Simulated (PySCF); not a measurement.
C2H3N3, triplet, geometry from GFN2-xTB (a higher spin typed on purpose: for a closed-shell molecule this is an excited state).

Input for PySCF:
```python
from pyscf import gto, scf, dft

mol = gto.M(
    atom='''
C     1.171013    0.004751   -0.092470
N     0.446365    1.083380   -0.115987
C    -0.856665    0.747767    0.092638
N    -0.942221   -0.666660    0.207449
N     0.377843   -1.083067    0.014059
H     2.229201   -0.057500   -0.215749
H    -1.680901    1.382009   -0.145967
H    -1.608295   -1.175186   -0.377944
''',
    basis='6-31g**',
    charge=0,
    spin=2,
    verbose=4,
)

mf = dft.UKS(mol)
mf.xc = 'lda,vwn'
mf.kernel()
mf.analyze()
```

Q: What does this run give for the HOMO energy, total energy, <S^2>, nuclear repulsion energy, number of basis functions, dipole moment?

A: 
```yaml
HOMO energy: -2.41 eV
total_energy: -240.0610 Eh
"<S^2>": 2.004
nuclear_repulsion_energy: 163.0732 Eh
number_of_basis_functions: 85
dipole_moment: 1.46 D
```

These values belong to the state on which the SCF converged, which isn't shown to be the lowest.
